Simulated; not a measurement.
```yaml
crystal:
  periodic: [false, false, false]
  atoms:
    - {symbol: F, position_ang: [-3.035598, 0.780518, 1.522412]}
    - {symbol: C, position_ang: [-1.728862, 0.608082, 1.578355]}
    - {symbol: F, position_ang: [-1.168244, 1.739356, 1.990358]}
    - {symbol: F, position_ang: [-1.463111, -0.339422, 2.470230]}
    - {symbol: O, position_ang: [-1.296712, 0.261046, 0.340533]}
    - {symbol: B, position_ang: [-0.001386, -0.001093, 0.002671]}
    - {symbol: O, position_ang: [0.979281, 0.077886, 0.947551]}
    - {symbol: C, position_ang: [2.296899, -0.159712, 0.731190]}
    - {symbol: F, position_ang: [2.800950, 0.676347, -0.169229]}
    - {symbol: F, position_ang: [2.504965, -1.402224, 0.310831]}
    - {symbol: F, position_ang: [2.936736, 0.012639, 1.871951]}
    - {symbol: O, position_ang: [0.313284, -0.342186, -1.280056]}
    - {symbol: C, position_ang: [-0.572360, -0.452641, -2.301242]}
    - {symbol: F, position_ang: [0.094342, -0.798478, -3.385829]}
    - {symbol: F, position_ang: [-1.489349, -1.380515, -2.052229]}
    - {symbol: F, position_ang: [-1.193837, 0.697896, -2.533297]}
basis:
  gaussian: {orbitals: pcseg-2}
hamiltonian: {xc: {name: HF}}
correlation: {method: mp2, frozen_orbitals: {F: 9}}
scf: {lower_state_search: off}
output: {forces: true}
```

```sh
$ dft run in.yaml --threads 11 --pin off --events-out ev --progress --plain --max-ram 120832MiB --backend cuda --devices 0, --max-vram 75GiB
```

(1) How does the program answer? (An estimate is asked.)

Answers

(1) The calculation gave: The input was rejected before any iteration.
```
Functional definition: HF
Error: "frozen_orbitals" has no count for C
```
